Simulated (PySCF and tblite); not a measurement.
The numbers below are computed, except where a source is named.
4 regioisomers of C₇H₁₁F:

```json
{"isomer": "A", "SMILES": "[F:1][CH:2]1[CH2:3][CH2:4][CH:5]=[CH:6][CH2:7][CH2:8]1"}
{"isomer": "B", "SMILES": "[F:1][C:2]1=[CH:3][CH2:4][CH2:5][CH2:6][CH2:7][CH2:8]1"}
{"isomer": "C", "SMILES": "[F:1][C@@H:2]1[CH2:3][CH:4]=[CH:5][CH2:6][CH2:7][CH2:8]1"}
{"isomer": "D", "SMILES": "[F:1][C@@H:2]1[CH:3]=[CH:4][CH2:5][CH2:6][CH2:7][CH2:8]1"}
```

Protocol: conformer search, at most 4 conformers an isomer, GFN2-xTB geometries, energies PBE0/pcSseg-1 (IEF-PCM, acetonitrile) (D3(BJ) added where defined), GIAO shieldings PBE0/pcSseg-1 (IEF-PCM, acetonitrile), weights at 298.15 K with GFN2-xTB thermal terms. Programs: PySCF with density fitting and tblite.

(1) What shifts does each isomer give (ppm; of two unlike H on one atom, a is the less shielded)?

Unscaled ¹⁹F shifts at such levels can be off by tens of ppm; differences between conformers or isomers are more reliable. Shifts are unscaled: against experiment ¹³C can be off by 15 ppm or more and ¹H by 0.8 ppm.

Results:

(1) 
A: ¹H (against TMS): 6.35 (H5/H6, 2H), 5.12 (H2, 1H), 2.52 (H4a/H7a, 2H), 2.10 (H4b/H7b, 2H), 1.98 (H3a/H8a, 2H), 1.76 (H3b/H8b, 2H). ¹³C (against TMS): 142.9 (C5/C6), 99.4 (C2), 37.1 (C3/C8), 25.4 (C4/C7). ¹⁹F (against CFCl3): -201.6 (F1).

B: ¹H (against TMS): 5.83 (H3, 1H), 2.57 (H8, 2H), 2.18 (H4, 2H), 1.78 (H6, 2H), 1.65 (H7, 2H), 1.55 (H5, 2H). ¹³C (against TMS): 178.3 (C2), 115.6 (C3), 36.5 (C6), 35.4 (C8), 31.5 (C5), 29.6 (C7), 27.7 (C4). ¹⁹F (against CFCl3): -93.1 (F1).

C: ¹H (against TMS): 6.54 (H5, 1H), 6.18 (H4, 1H), 4.65 (H2, 1H), 2.80 (H3a, 1H), 2.68 (H3b, 1H), 2.33 (H8a, 1H), 2.30 (H6a, 1H), 2.20 (H6b, 1H), 1.97 (H8b, 1H), 1.75 (H7a, 1H), 1.34 (H7b, 1H). ¹³C (against TMS): 147.3 (C5), 135.4 (C4), 94.8 (C2), 44.4 (C8), 39.5 (C3), 32.0 (C6), 27.9 (C7). ¹⁹F (against CFCl3): -198.2 (F1).

D: ¹H (against TMS): 6.45 (H3, 1H), 6.41 (H4, 1H), 5.66 (H2, 1H), 2.35 (H5a, 1H), 2.15 (H5b, 1H), 2.05 (H7a, 1H), 2.04 (H8a, 1H), 1.76 (H8b, 1H), 1.76 (H7b, 1H), 1.64 (H6a, 1H), 1.24 (H6b, 1H). ¹³C (against TMS): 146.1 (C3), 141.9 (C4), 98.4 (C2), 39.0 (C8), 32.5 (C5), 31.8 (C7), 30.4 (C6). ¹⁹F (against CFCl3): -207.2 (F1).

Run time: the run behind this (19 atoms in its input) took 8.3 min on one thread of Arm Neoverse V1, with a peak memory of 1.1 GiB. The host was shared, so the time is rough.
